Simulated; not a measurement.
Reaction (substitution at a C–C bond): `CCC(F)(F)F` + `[OH][InH2]` → `CC[O][InH2]` + `FC(F)F`

Calculated with an electronic-structure code (gas phase, PBE0-D4/def2-TZVP geometries, no zero-point term in ΔE). CCSD(T)/CBS adds triple-zeta CCSD(T) − MP2 to the extrapolated MP2 energy (def2 sets, frozen cores). This one scheme is used for every species. DFT in def2-TZVPP. B3LYP here is the variant with VWN-RPA as its local correlation; programs differ in this. HSE06 is defined as in plane-wave codes. Elements past krypton have def2 core potentials. For In outer-core shells are correlated without core-valence functions, which leaves a few kJ/mol of doubt a bond. One conformer a species, not always the lowest.

`CCC(F)(F)F`:

Z-matrix (Å, degrees):
```
C
C 1 1.518
H 1 1.091 2 110.1
H 1 1.091 2 111.2 3 -119.7
H 1 1.091 2 111.2 3 119.7
C 2 1.504 1 113.0 3 179.9
H 2 1.093 1 111.3 3 59.9
H 2 1.092 1 111.4 3 -60.0
F 6 1.341 2 111.4 1 179.9
F 6 1.342 2 112.1 1 -60.3
F 6 1.342 2 112.1 1 60.0
```

`[OH][InH2]`:

```xyz
5

O    -0.243    1.308    0.429
In   -0.120   -0.550   -0.278
H     0.547    1.593    0.892
H     1.364   -1.346    0.047
H    -1.548   -1.004   -1.090
```

`CC[O][InH2]`:

```xyz
11

C     0.582   -0.442    1.093
C    -0.130    0.853    0.767
O    -0.598    0.967   -0.544
In   -0.564   -0.313   -2.062
H     1.460   -0.584    0.455
H     0.921   -0.441    2.133
H    -0.077   -1.306    0.959
H    -0.979    0.975    1.456
H     0.551    1.693    0.967
H    -1.295    0.456   -3.399
H     0.129   -1.858   -1.825
```

`FC(F)F`:

```xyz
5

F    -0.865    0.821   -0.546
C     0.054    0.026   -0.003
F    -0.283   -0.206    1.264
F     0.053   -1.133   -0.659
H     1.041    0.492   -0.056
```

(1) Is it downhill or uphill in electronic energy at CCSD(T)/CBS, and by how much? (Best estimate.)

(2) What do these levels give: LDA (SPW92), PBE-D4, B2PLYP, r2SCAN, PBE0, B3LYP, HSE06, HF/def2-TZVPP, MP2/def2-TZVPP, SCS-MP2/def2-TZVPP, CCSD(T)/def2-TZVPP, HF/def2-QZVPP? (An estimate is asked.)

Largest T1 diagnostic among the species: 0.017.

Results:

(1) Computed: Uphill: ΔE = +0.86 eV.

(2) The program gave: LDA (SPW92) 0.84, PBE-D4 0.78, B2PLYP 0.82, r2SCAN 0.86, PBE0 0.84, B3LYP 0.79, HSE06 0.84, HF/def2-TZVPP 0.80, MP2/def2-TZVPP 0.87, SCS-MP2/def2-TZVPP 0.83, CCSD(T)/def2-TZVPP 0.83, HF/def2-QZVPP 0.80 eV.

From BLYP to BHLYP (50 % exact exchange), in def2-TZVPP and without D4, ΔE moves by +0.08 eV. Leaving LDA and LC-ωPBE aside and taking each functional with its dispersion term where it has one, the values, not all of them listed here, spread over 0.16 eV, from BLYP-D4 to ωB97M-V. LDA lies +0.05 eV from PBE without D4. At CCSD(T), def2-SVP lies −0.09 eV from the extrapolated value and def2-TZVPP −0.03 eV.

Wall times of runs on species here (5 to 11 atoms): BLYP-D4/def2-TZVPP single point (4 runs), 0.6 to 3.2 s each on 2 to 4 threads; PBE-D4/def2-TZVPP single point (4 runs), 0.65 to 3.8 s each on 2 to 4 threads; CCSD(T)/def2-SVP single point (4 runs), 0.5 to 12 s each on 2 to 4 threads; CCSD(T)/def2-TZVPP single point (4 runs), 4.3 to 32 s each on 2 to 4 threads, plus one NVIDIA H100 GPU for 2 of the runs; wB97M-V/def2-TZVPP single point (4 runs), 2.4 to 17 s each on 2 to 4 threads; PBE0-D4/def2-TZVP vibrational analysis (4 runs), 11 s to 5.3 min each on 2 to 4 threads, plus one NVIDIA H100 GPU for one of the runs. They ran on AMD EPYC 7R13 or Arm Neoverse V2 (where recorded). Some hosts and some GPUs were shared, so the times are rough. The program was a development build.
